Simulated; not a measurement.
The numbers below are computed, except where a source is named.
All-electron atom: Es V in [Rn] 5f8 6f1 (not the ground configuration). Code: a radial shooting solver on a logarithmic mesh with Libxc functionals. Model: Dirac Kohn-Sham, LDA (Slater exchange, Perdew-Wang correlation), spin-unpolarised, spherical densities, point nucleus; open shells are shared between the two j in proportion to 2j + 1.

Radial electron density D(r) = 4 pi r^2 rho(r):

```
   r/bohr * D(r) (the largest magnitude, 195, reaches the edge; | marks zero)
0.0008215 |       *
0.0009641 |         *
 0.001122 |          *
 0.001317 |             *
 0.001546 |               *
 0.001814 |                  *
 0.002129 |                      *
 0.002498 |                         *
 0.002931 |                             *
  0.00344 |                                 *
 0.004037 |                                    *
 0.004699 |                                       *
 0.005515 |                                          *
 0.006472 |                                            *
 0.007595 |                                            *
 0.008912 |                                            *
  0.01046 |                                          *
  0.01227 |                                        *
   0.0144 |                                       *
   0.0169 |                                      *
  0.01968 |                                        *
  0.02309 |                                           *
   0.0271 |                                                *
   0.0318 |                                                    *
  0.03732 |                                                      *
  0.04379 |                                                    *
  0.05139 |                                                *
  0.06031 |                                             *
  0.07077 |                                            *
  0.08239 |                                                *
  0.09668 |                                                    *
   0.1135 |                                                     *
   0.1331 |                                               *
   0.1562 |                                      *
   0.1834 |                                  *
   0.2152 |                                    *
   0.2525 |                                       *
   0.2963 |                                     *
    0.345 |                            *
   0.4048 |                   *
   0.4751 |              *
   0.5575 |             *
   0.6542 |            *
   0.7677 |          *
   0.9009 |       *
    1.057 |     *
    1.241 |    *
    1.444 |  *
    1.695 | *
    1.989 |*
    2.334 *
    2.739 *
    3.215 *
    3.772 *
    4.427 *
    5.195 *
    6.048 *
    7.097 *
    8.328 *
    9.774 *
```

D(r) has 4 maxima, at r = 0.00759, 0.0376, 0.106, 0.259 bohr, and minima at 0.0162, 0.0664, 0.186 bohr, inside which lie 2.12, 10.80, 30.25 electrons.

Timing: the run behind this took 0.19 s of wall time on one thread (processor not recorded).
